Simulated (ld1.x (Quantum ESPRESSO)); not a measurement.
californium (Cf): PAW pseudisation with PBE, scalar-relativistic reference atom.

- Element: californium
- Generator: ld1.x (Quantum ESPRESSO) 7.5
- Type: PAW
- Functional: PBE
- Relativity: scalar-relativistic
- Frozen core: [Xe] 4f14 5d10 5f9
- Valence charge: 11
- Reference configuration: 6s2 6p6 6d1 7s2 7p0
- Partial waves: 6s (bound): rcut 1.65, rcutus 1.70 bohr; 7s (bound): rcut 1.65, rcutus 1.70 bohr; 6p (bound): rcut 2.60, rcutus 2.80 bohr; 7p (bound, empty): rcut 2.60, rcutus 2.80 bohr; 6d (bound): rcut 3.50, rcutus 3.70 bohr; 6d channel at 2.55 Ry: rcut 3.50, rcutus 3.70 bohr
- Local potential: all-electron potential smoothed inside 1.60 bohr (lloc = -1)
- Core correction: Bessel-smoothed model core inside 1.65 bohr
- Augmentation charge: PSQ, radius 1.30 bohr

All-electron outer shells of the reference configuration (PBE, scalar-relativistic, ld1.x):

```tsv
shell	level (eV)	outermost node (bohr)	outermost maximum (bohr)
5d	-131.68	0.39	0.71
6s	-60.13	0.69	1.18
6p	-27.11	0.79	1.42
5f	-8.32	0.38	0.86
7s	-4.69	1.54	3.13
6d	-1.81	0.94	2.20
7p	-1.10	2.00	4.72
```

Results:

```
Configuration tests                       : test run stopped at test 2 of 7 (negative rho)
Lowest eigenvalue of the overlap operator : -0.34 (p channel); it is negative, so in a basis up to 400 Ry S is not positive definite and the file is unfit for use
Density cutoff estimated by the generator : 220 Ry
```

The ghost test of this file was not conclusive. Its overlap operator is not positive definite in a basis up to 400 Ry (lowest eigenvalue p -0.34), so the file is unfit for use: the generalised eigenproblem breaks down once the basis is large enough, and its test numbers describe a broken file.

Generation and tests took about 1.4 s on one core of a shared server CPU.
